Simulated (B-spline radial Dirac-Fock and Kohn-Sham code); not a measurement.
# EELS cross sections of the La N2 edge

System: atomic lanthanum, [Xe] 5d1 6s2. Method: the first Born approximation with generalised oscillator strengths from a Dirac-Hartree-Slater potential (longitudinal and transverse terms; continuum final states only, so no white lines or fine structure). Computed with an atomic code on a B-spline grid. The edge is taken at 205.8 eV (tabulated value).

Input file task.json (cfg lists n, l and occupation; rrms is the nuclear radius in fm):

```json
{"items": [{
  "Z": 57,
  "q": 0,
  "cfg": [[1, 0, 2], [2, 0, 2], [2, 1, 6], [3, 0, 2], [3, 1, 6], [3, 2, 10], [4, 0, 2], [4, 1, 6], [4, 2, 10], [5, 0, 2], [5, 1, 6], [5, 2, 1], [6, 0, 2]],
  "A": 139,
  "rrms": 4.855,
  "do": "eels",
  "beams": [[60, 10], [60, 20], [60, 100], [80, 20], [80, 50], [100, 5], [100, 10], [100, 20], [100, 50], [120, 10], [120, 20], [200, 20], [300, 5], [300, 20]],
  "edges": {"N2": 205.8}
}]}
```

Launch: `python xray2_run.py task.json out`

Edge shape dσ/dE in barn per eV:

```
E − edge (eV)  60 kV, 10 mrad  200 kV, 20 mrad  300 kV, 20 mrad
            1            21.1             21.6             19.9
            3            20.5             21.7             20.2
            6            20.0             22.1             20.9
           10            19.4             22.2             21.4
           15            18.6             21.3             20.6
           20            17.7             20.0             19.4
           30            16.2             17.6             17.1
           40            14.8             15.7             15.2
           50            13.7             14.3             13.8
           65            12.4             12.8             12.4
           80            11.3             11.8             11.4
          100            9.95             10.7             10.3
          125            8.56             9.54             9.28
          150            7.38             8.53             8.33
          200            5.52             6.76             6.64
          250            4.16             5.35             5.25
          300            3.15             4.26             4.17
```

For the first setting the maximum lies 1 eV above the edge. The intensity 300 eV above the edge is 15 % of the maximum.
